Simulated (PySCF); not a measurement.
$^{15}$N chemical shifts

[PySCF: coordinates at the GFN2-xTB level; GIAO PBE0/pcSseg-1 shieldings; one computed conformer; no relativistic terms; isolated molecule; one averaged value for each set of equivalent atoms]

Shieldings were converted by a linear fit to measured shifts: $^{15}$N: δ = -148.07 − 0.921σ (rms 6.3 ppm, 71 shifts vs CH3NO2, solution or neat liquid). Occasional misses reach two or three times the rms, and more in compound classes unlike the fitted ones.

Give the $^{15}$N shifts of `N#Cc1ccc2c(c1)[C@H](F)CC2`, `Cc1ncc(F)c(C#N)p1`, `C#C[Si@@H](CC#N)[SiH2]N`, `[SiH3]NCCN([SiH3])[SiH2]Cl`.

Answers


| compound | environment | δ (ppm) |
| --- | --- | --- |
| N#Cc1ccc2c(c1)[C@H](F)CC2 | nitrile nitrogen | -104.3 |
| [CH3:1][c:2]1[n:3][cH:4][c:5]([F:6])[c:7]([C:8]#[N:9])[p:10]1 | N3: pyridine-type ring nitrogen | -38.3 |
| [CH3:1][c:2]1[n:3][cH:4][c:5]([F:6])[c:7]([C:8]#[N:9])[p:10]1 | N9: nitrile nitrogen | -73.9 |
| [CH:1]#[C:2][Si@@H:3]([CH2:4][C:5]#[N:6])[SiH2:7][NH2:8] | N6: nitrile nitrogen | -125.0 |
| [CH:1]#[C:2][Si@@H:3]([CH2:4][C:5]#[N:6])[SiH2:7][NH2:8] | N8: nitrogen bonded to Si, 2 H | -396.9 |
| [SiH3:1][NH:2][CH2:3][CH2:4][N:5]([SiH3:6])[SiH2:7][Cl:8] | N2: nitrogen bonded to C, Si, H | -376.6 |
| [SiH3:1][NH:2][CH2:3][CH2:4][N:5]([SiH3:6])[SiH2:7][Cl:8] | N5: nitrogen bonded to C, 2 Si | -382.2 |

Run times: 4 timed runs behind this (PBE0/pcSseg-1 NMR shielding; inputs of 14 to 21 atoms) needed 35 s to 1.9 min of wall time each, on one thread of Arm Neoverse N1 or Arm Neoverse V1 (where recorded). Some hosts were shared with other jobs, which can slow a run.
